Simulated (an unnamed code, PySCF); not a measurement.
Two conformers of C2H5BO (SMILES C=CBO), B3LYP-D3(BJ)/def2-TZVP minima.
Conformer 1 (charge 0, multiplicity 1):
```xyz
9

C      1.61704    -0.07311    -0.01827
C      0.38375    -0.41675    -0.39930
B     -0.86813     0.24696     0.21480
O     -2.09899    -0.14551    -0.21323
H      1.77672     0.68771     0.73890
H      2.50975    -0.52618    -0.43591
H      0.27163    -1.18467    -1.16187
H     -0.76702     1.09615     1.05673
H     -2.82476     0.31540     0.21816
```
Conformer 2 (charge 0, multiplicity 1, Z-matrix in Å and degrees):
```
C
C 1 1.3356
H 2 1.0847 1 122.90
H 2 1.0848 3 116.25 1 -180.00
H 1 1.0907 2 117.59 3 0.01
B 1 1.5499 5 120.74 2 180.00
O 6 1.3592 1 123.14 5 0.00
H 7 0.9640 6 114.10 1 0.04
H 6 1.1947 7 116.01 8 -179.96
```

No zero-point or thermal terms.

Correlated levels freeze the cores. CBS(a, b) extrapolates the correlation energy as X⁻³ and adds the Hartree–Fock energy of set b. Rows in 3-21G, 6-311+G**, 6-31G* carry no dispersion term and start afresh at each structure (6-31G* with six Cartesian d functions).

Codes used: the unnamed code with Gaussian orbitals; PySCF for 3-21G rows, 6-311+G** rows, 6-31G* rows, the dispersion terms. Each number belongs to the level named beside it.

```
level                        electronic energy of conformer 2 less that of conformer 1 (kcal/mol)
---------------------------  --------------------------------------------------------------------
HF/3-21G                                                                                     1.28
HF/6-31G*                                                                                    1.04
HF/cc-pVTZ                                                                                   0.97
SVWN5/def2-TZVPP                                                                             0.73
PBE-D3(BJ)/def2-TZVPP                                                                        0.68
B3LYP/6-311+G**                                                                               [?]
PBE0-D3(BJ)/def2-TZVPP                                                                       0.76
CAM-B3LYP-D3(BJ)/def2-TZVPP                                                                  0.82
MP2/CBS(cc-pVTZ, cc-pVQZ)                                                                    0.83
```

Task: Complete the blanks.

Result: 
- B3LYP/6-311+G**, electronic energy of conformer 2 less that of conformer 1 (kcal/mol): 0.92
